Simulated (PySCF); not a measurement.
These compounds are isomers of formula C₅H₇N₃Si.

A. SMILES C#CCn1ncc([SiH3])n1
B. SMILES C#Cc1nnc(C)n1[SiH3]
C. `C#Cc1nnc([SiH3])n1C`

Spectrum 1. ¹³C{¹H} NMR (computed): δ 156.6 (C), 146.2 (C), 94.9 (CH), 78.4 (C), 14.1 (CH3).

Spectrum 2. ¹³C{¹H} NMR (computed): δ 147.5 (CH), 141.0 (C), 82.6 (C), 82.0 (CH), 45.4 (CH2).

Spectrum 3. ¹³C{¹H} NMR (computed): δ 151.5 (C), 146.1 (C), 96.7 (CH), 76.2 (C), 31.2 (CH3).

[PySCF 2.14.0 with density-fitted response routines: geometry from GFN2-xTB; NMR shieldings at PBE0/pcSseg-1/GIAO; relativity neglected; single conformer; averaged over atoms made equivalent by symmetry, fast rotation or ring inversion; isolated molecule]

Referencing at the same level of theory: TMS for ¹³C. Shifts are as computed. Against solution values, carbons near 30 ppm lie about +3 ppm off and those near 130 ppm about +5 ppm. Of 1211 compounds with measured shifts, 218 miss one by over three times the rms of a fit or turn the order of signals round; such compounds aren't used in these exercises.

Problem. Which spectrum belongs to which compound?

Solution. 1–B, 2–A, 3–C.

- Spectrum 1 (B): 5 ¹³C signals; δC 94.9 is a terminal alkyne carbon; δC 78.4 is an alkyne carbon.
- Spectrum 2 (A): 5 ¹³C signals; δC 147.5 is an aromatic CH next to a ring nitrogen; δC 82.6 is an alkyne carbon.
- Spectrum 3 (C): 5 ¹³C signals; δC 96.7 is a terminal alkyne carbon; δC 76.2 is an alkyne carbon.

Timing: 3 timed runs behind this (PBE0/pcSseg-1 NMR shielding; inputs of 16 atoms) took 37 s to 2.3 min of wall time each, on one thread of Arm Neoverse V1 (where recorded). Some hosts were shared, so the times are rough.
